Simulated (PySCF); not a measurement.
## A survey of ²⁹Si NMR shifts

[PySCF 2.14.0 with density-fitted response routines: GIAO PBE0/pcSseg-1 shieldings; GFN2-xTB structure; non-relativistic; averaged over atoms made equivalent by symmetry, fast rotation or ring inversion; one computed conformer; no solvent]

Shieldings were converted by a linear fit to measured shifts: ²⁹Si (scatter 8.9 ppm rms, 25.8 ppm with the 6 outliers that the fit left out vs TMS, solution or neat liquid). A few per cent of atoms miss by over 2 rms, more outside the fitted compound classes.

**Question.** Give the ²⁹Si shifts of `C#C[SiH2][Si@@H]1C[SiH2][C@H]1C`, `C#CC1[SiH2]C[SiH2]C[SiH2]1`, `C#C[Si]([SiH3])([SiH3])C(=C)C`, `[SiH3][SiH2]N[Si@H]1CN[SiH2]1`, `CC(=S)CC[SiH2]C(Cl)Cl`, `C[C@@H]([SiH2]C#N)[SiH2]C[SiH3]`.

**Answer.** 
| compound | environment | δ (ppm) |
| --- | --- | --- |
| [CH:1]#[C:2][SiH2:3][Si@@H:4]1[CH2:5][SiH2:6][C@H:7]1[CH3:8] | Si6: silicon bonded to 2 C, 2 H, in a 4-membered ring | -24.4 |
| [CH:1]#[C:2][SiH2:3][Si@@H:4]1[CH2:5][SiH2:6][C@H:7]1[CH3:8] | Si4: silicon bonded to 2 C, Si, H, in a 4-membered ring | -26.5 |
| [CH:1]#[C:2][SiH2:3][Si@@H:4]1[CH2:5][SiH2:6][C@H:7]1[CH3:8] | Si3: silicon bonded to C, Si, 2 H | -89.6 |
| [CH:1]#[C:2][CH:3]1[SiH2:4][CH2:5][SiH2:6][CH2:7][SiH2:8]1 | Si4/8: silicon bonded to 2 C, 2 H, in a 6-membered ring (×2) | -37.6 |
| [CH:1]#[C:2][CH:3]1[SiH2:4][CH2:5][SiH2:6][CH2:7][SiH2:8]1 | Si6: silicon bonded to 2 C, 2 H, in a 6-membered ring | -42.3 |
| [CH:1]#[C:2][Si:3]([SiH3:4])([SiH3:5])[C:6](=[CH2:7])[CH3:8] | Si3: silicon bonded to 2 C, 2 Si | -60.5 |
| [CH:1]#[C:2][Si:3]([SiH3:4])([SiH3:5])[C:6](=[CH2:7])[CH3:8] | Si4/5: silicon bonded to Si, 3 H (×2) | -98.3 |
| [SiH3:1][SiH2:2][NH:3][Si@H:4]1[CH2:5][NH:6][SiH2:7]1 | Si4: silicon bonded to C, N, Si, H, in a 4-membered ring | -5.5 |
| [SiH3:1][SiH2:2][NH:3][Si@H:4]1[CH2:5][NH:6][SiH2:7]1 | Si7: silicon bonded to N, Si, 2 H, in a 4-membered ring | -28.5 |
| [SiH3:1][SiH2:2][NH:3][Si@H:4]1[CH2:5][NH:6][SiH2:7]1 | Si2: silicon bonded to N, Si, 2 H | -50.7 |
| [SiH3:1][SiH2:2][NH:3][Si@H:4]1[CH2:5][NH:6][SiH2:7]1 | Si1: silicon bonded to Si, 3 H | -104.7 |
| CC(=S)CC[SiH2]C(Cl)Cl | silicon bonded to 2 C, 2 H | -32.8 |
| [CH3:1][C@@H:2]([SiH2:3][C:4]#[N:5])[SiH2:6][CH2:7][SiH3:8] | Si6: silicon bonded to 2 C, 2 H | -29.7 |
| [CH3:1][C@@H:2]([SiH2:3][C:4]#[N:5])[SiH2:6][CH2:7][SiH3:8] | Si3: silicon bonded to 2 C, 2 H | -60.4 |
| [CH3:1][C@@H:2]([SiH2:3][C:4]#[N:5])[SiH2:6][CH2:7][SiH3:8] | Si8: silicon bonded to C, 3 H | -69.0 |

**Question.** Order these by ²⁹Si shift, lowest first.
A. C#C[SiH2]/C(C)=C\SC
B. CC(C)O[C@@H]1C[C@]1([SiH3])C=O
C. CC[C@](F)(CCl)[SiH2]F
D. CC#CC[SiH2]O[C@@H](C)CO

**Answer.** A (-70.0 ppm, silicon bonded to 2 C, 2 H), B (-61.1 ppm, silicon bonded to C, 3 H), D (-27.4 ppm, silicon bonded to C, O, 2 H), C (-8.2 ppm, silicon bonded to C, F, 2 H).

Time and hardware: 10 timed runs behind this (PBE0/pcSseg-1 NMR shielding; inputs of 17 to 24 atoms) took 33 s to 2.2 min of wall time each (median 85 s), on one thread of various Arm Neoverse and Intel Xeon processors. The hosts were shared with other jobs.
